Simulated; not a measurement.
Reaction (ligand exchange at a Ga–Se bond): `C[Se][Ga]([F])[F]` + HBr → `[F][Ga]([F])[Br]` + `C[SeH]`

Computed with an electronic-structure code on PBE0-D4/def2-TZVP structures; ΔE is electronic, products minus reactants. CBS: MP2 limit from def2 TZ/QZ plus the TZ coupled-cluster correction, frozen cores. DFT in def2-TZVPP. HSE06 is defined as in plane-wave codes. For Br, Ga, Se outer-core shells are correlated without core-valence functions, which leaves a few kJ/mol of doubt a bond. Scalar relativity is left out up to krypton. One conformer a species, not always the lowest.

| level | ΔE (kcal/mol) |
| --- | --- |
| BLYP-D4 | -1.0 |
| HSE06-D4 | -2.4 |
| ωB97X-V | -3.5 |
| PBE | -1.9 |
| LC-ωPBE | -3.7 |
| MP2/def2-TZVPP | -3.0 |
| CCSD(T)/def2-TZVPP | -3.1 |
| HF/CBS(def2) | -7.1 |

Task: What does CCSD(T)/CBS give? (Estimate.)

Result: the program gave: -2.0 kcal/mol. The listed levels differ from it by 1.0, -0.4, -1.5, 0.1, -1.7, -1.0, -1.1, -5.1 kcal/mol.

Largest T1 diagnostic among the species: 0.013.

At CCSD(T), def2-SVP lies −1.9 kcal/mol from the extrapolated value and def2-TZVPP −1.1 kcal/mol. Leaving LDA and LC-ωPBE aside and taking each functional with its dispersion term where it has one, the values, not all of them listed here, spread over 2.6 kcal/mol, from PBE-QIDH to BLYP-D4. LDA lies +1.1 kcal/mol from PBE without D4.

CCSD(T)/CBS has its own doubt, a few kJ/mol and more with outer-core shells, so smaller differences from it don't rank the levels.

Wall-clock times of runs on species here (2 to 8 atoms): BLYP-D4/def2-TZVPP single point (4 runs), 0.44 to 2.8 s each; CCSD(T)/def2-SVP single point (4 runs), 0.45 to 17 s each; wB97X-V/def2-TZVPP single point (4 runs), 1.1 to 11 s each; PBE0-D4/def2-TZVP vibrational analysis (4 runs), 3.5 s to 3 min each. They ran on 2 to 4 threads of AMD EPYC 7R13 or Arm Neoverse V1 (where recorded). Some hosts were shared with other jobs. The program was a development build.
